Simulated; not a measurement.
Species: Hf II. Configuration: [Xe] 4f14 6s2 7s1 (not the ground configuration). Calculated with a radial shooting solver on a logarithmic mesh with Libxc functionals: scalar-relativistic Kohn-Sham, PBEsol, spin-unpolarised, spherical densities, point nucleus.

Normalised radial functions P(r) = r R(r), r in bohr:

r               4d       5s       6s
0.0006945   0.0000   0.0443   0.0165
0.0009641   0.0000   0.0572   0.0213
0.001338    0.0000   0.0734   0.0273
0.001843    0.0001   0.0923   0.0343
0.002559    0.0002   0.1148   0.0427
0.003552    0.0005   0.1391   0.0517
0.004931    0.0012   0.1622   0.0603
0.006845    0.0029   0.1782   0.0663
0.009426    0.0068   0.1779   0.0662
0.01309     0.0160   0.1485   0.0552
0.01816     0.0368   0.0762   0.0283
0.02522     0.0811  -0.0427  -0.0160
0.035       0.1688  -0.1846  -0.0687
0.04821     0.3186  -0.2784  -0.1036
0.06692     0.5451  -0.2270  -0.0842
0.0929      0.7880   0.0264   0.0104
0.129       0.8729   0.3387   0.1263
0.1776      0.5635   0.3636   0.1337
0.2465     -0.2352  -0.0837  -0.0351
0.3422     -1.1457  -0.5680  -0.2108
0.4751     -1.5227  -0.3614  -0.1158
0.6595     -1.1771   0.4754   0.2031
0.9082     -0.5839   1.0738   0.3517
1.261      -0.1734   0.9720   0.0888
1.75       -0.0278   0.4839  -0.3968
2.43       -0.0020   0.1319  -0.6832
3.373      0.0000   0.0175  -0.5722
4.645      0.0000   0.0010  -0.2718
6.448      0.0000   0.0000  -0.0706
8.951      0.0000   0.0000  -0.0081
12.43      0.0000   0.0000  -0.0003
17.25       0.0000   0.0000  0.0000

4d: eigenvalue -222.81 eV, 1 radial node at r = 0.227 bohr, <r> = 0.535 bohr, 90 % of the charge inside 0.804 bohr. 5s: eigenvalue -83.256 eV, 4 radial nodes at r = 0.0227, 0.0905, 0.235, 0.554 bohr, <r> = 1.13 bohr, 90 % of the charge inside 1.62 bohr. 6s: eigenvalue -15.551 eV, 5 radial nodes at r = 0.0227, 0.0903, 0.234, 0.540, 1.34 bohr, <r> = 2.90 bohr, 90 % of the charge inside 4.17 bohr.

The run behind this took 0.23 s of wall time on one thread (processor not recorded).
